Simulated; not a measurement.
The numbers below are computed, except where a source is named.
Kr II, 35 electrons, occupied as [Ar] 3d10 4s2 4p5.

Code: a radial shooting solver on a logarithmic mesh with Libxc functionals. Model: Dirac Kohn-Sham, XLYP, spin-unpolarised, spherical densities, finite nucleus; open shells fill j = l - 1/2 first; Fermi nuclear charge, rms radius 4.1884 fm.

Energy parts (hartree):
total: -2790.75120
kinetic: 2866.05464
electron-nucleus: -6727.52386
Hartree: 1167.77072
exchange-correlation: -97.05271

Orbitals (lengths in bohr, moments of r in powers of bohr; <r^-3> diverges for s and p1/2):
orbital,occ.,eigenvalue (hartree),<r>,<r^-3>,<r^4>,<r^2>,small-component weight
1s1/2,2,-520.7460,0.04148,-,0.00001385,0.002318,1.71e-02
2s1/2,2,-68.94117,0.1832,-,0.002721,0.03965,3.39e-03
2p1/2,2,-62.35329,0.1573,-,0.001861,0.03038,3.39e-03
2p3/2,4,-60.37315,0.1613,1429,0.002022,0.03181,3.31e-03
3s1/2,2,-10.12184,0.5303,-,0.1657,0.3234,8.30e-04
3p1/2,2,-7.79643,0.5335,-,0.1873,0.3333,7.79e-04
3p3/2,4,-7.50503,0.5440,212.3,0.2022,0.3464,7.56e-04
3d3/2,4,-3.45048,0.5534,27.63,0.3031,0.3775,6.37e-04
3d5/2,6,-3.40253,0.5573,26.67,0.3116,0.3828,6.30e-04
4s1/2,2,-1.24336,1.535,-,11.49,2.692,1.38e-04
4p1/2,2,-0.73012,1.809,-,24.62,3.801,1.01e-04
4p3/2,3,-0.70355,1.848,19.39,26.83,3.966,9.70e-05

The highest occupied level is 4p3/2 at -19.144 eV. The density falls to 0.001 e/bohr^3 at r = 3.75 bohr. The electron density at the nucleus is 4.945e+04 e/bohr^3. Summed over all electrons, <r^2> = 31.66 bohr^2, which gives a Langevin (diamagnetic) susceptibility term of -25.1 x 10^-6 cm^3/mol.

The calculation behind this took 0.12 s of wall time on one thread (processor not recorded).
